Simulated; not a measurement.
Reactions of H5NO2Si, SMILES `N[SiH](O)O`.

Computed with an electronic-structure code on PBE0-D4/def2-TZVP structures; ΔE is electronic, products minus reactants. CCSD(T)/CBS adds triple-zeta CCSD(T) − MP2 to the extrapolated MP2 energy (def2 sets, frozen cores). Small cases extrapolate CCSD(T) itself. Functionals use def2-TZVPP. Open shells (•) are unrestricted, without spin–orbit coupling. def2 core potentials past Kr. For Ge, Sn outer-core shells are correlated without core-valence functions, so the limit isn't a true one: a few kJ/mol of doubt a bond, and 10 to 20 or more in all where bonds break to atoms. Scalar relativity is left out up to krypton. One conformer a species, not always the lowest.

| reaction | ωB97X-V (kJ/mol) | HF/CBS(def2) (kJ/mol) | CCSD/CBS(def2) (kJ/mol) |
| --- | --- | --- | --- |
| `N[SiH](O)O` + `C#[C][GeH3]` → `O[SiH](O)C#[C][GeH3]` + NH₃ | 29 | 34 | 29 |
| `N[SiH](O)O` → NH₃ + `O[Si]O` | 208 | 210 | 207 |
| `N[SiH](O)O` + `N[SiH](O)Cl` → `N[Si@H](Cl)O[Si@@H](N)O` + H₂O | -18 | -19 | -22 |
| `N[SiH](O)O` + `[SiH3]S` → `N[SiH](O)S[SiH3]` + H₂O | 41 | 64 | 42 |
| `N[SiH](O)O` + CH₃OH → `CO[SiH](N)O` + H₂O | 0 | 2 | -2 |
| `N[SiH](O)O` + H• → `N[Si](O)O`• + H₂ | -29 | -8 | -35 |
| `N[SiH](O)O` + `C[SiH2]C[SiH2]Cl` → `O[SiH](O)C[SiH2]Cl` + `C[SiH2]N` | 6 | 13 | 10 |
| `N[SiH](O)O` + `NB(O)C=O` → `O=C[SiH](O)O` + `NB(N)O` | 11 | 11 | 13 |
| `N[SiH](O)O` + `N[SiH2][SnH3]` → `N[SiH2][Si](N)(O)O` + `[SnH4]` | 30 | 41 | 41 |
| `N[SiH](O)O` + CH₃NH₂ → `CN[SiH](N)O` + H₂O | 45 | 57 | 43 |

(1) Give the CCSD(T)/CBS values in the same order. (An estimate is asked.)

Largest T1 diagnostic: 0.015, for `O[Si]O`.

Extrapolated directly: `N[SiH](O)O` → NH₃ + `O[Si]O`.

Answers

(1) Computed: 27, 206, -22, 38, -3, -36, 9, 13, 39, 42 kJ/mol.

Wall times of runs on species here (2 to 14 atoms): PBE0-D4/def2-TZVPP single point (25 runs), 0.05 to 5 s each on 2 to 4 threads, plus one NVIDIA H100 GPU for 5 of the runs; PBE0-D4/def2-TZVP vibrational analysis (19 runs), 0.15 s to 3.2 min each on 2 to 4 threads. They ran on various AMD EPYC and Arm Neoverse processors (where recorded). Some hosts and some GPUs were shared, and the program was a development build.
